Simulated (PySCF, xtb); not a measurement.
bifluoride (F₂H), SMILES F.[F-] (of its parts, which are bonded in the computed structure), charge -1, multiplicity 1.

xtb with GFN2-xTB at its own geometry gives an orbital gap of 17.44 eV.

The structure is a stationary point at B3LYP-D3(BJ)/def2-TZVPD.

### Question
What does PBE/def2-TZVPD (PySCF) give? (Estimate from the structure and the level; the computed values follow.)

### Answer
gap 6.44 eV (levels -1.01 and 5.42 eV).
